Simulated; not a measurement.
Isomers of C$_{3}$H$_{8}$BCl, relaxed with PBE0-D4/def2-TZVP; electronic energies, one conformer each and not always the lowest. Functionals use def2-TZVPP; CBS adds triple-zeta CCSD(T) − MP2 to the MP2 limit of def2-TZVPP and def2-QZVPP.

(1) Order them by energy at frozen-core CCSD(T)/CBS, lowest first. (Estimate.)
A. `BC(C)(C)Cl`
B. `BC(Cl)CC`
C. `CBC(C)Cl`
D. `CC(C)BCl`
E. `CB(C)CCl`

(2) How do B2PLYP, HF/CBS(def2), r2SCAN-D4, ωB97M-V place them (kcal/mol, against `CC(C)BCl`)? (An estimate is asked.)

Results:

(1) D (0.0 kcal/mol), E (14.0 kcal/mol), C (23.5 kcal/mol), A (30.6 kcal/mol), B (34.1 kcal/mol).

(2) Computed: 
```csv
isomer,B2PLYP,HF/CBS(def2),r2SCAN-D4,ωB97M-V
`CB(C)CCl`,13.6,14.8,12.4,13.2
`BC(Cl)CC`,34.3,37.4,33.5,34.0
`CBC(C)Cl`,23.4,26.1,22.2,23.0
`BC(C)(C)Cl`,31.1,35.7,29.3,30.3
```

Wall-clock times of runs on species here: CCSD(T)/def2-TZVPP single point (5 runs), 2.2 to 5.8 min each. They ran on 4 threads of various Arm Neoverse and Intel Xeon processors. Shared hosts; development build.
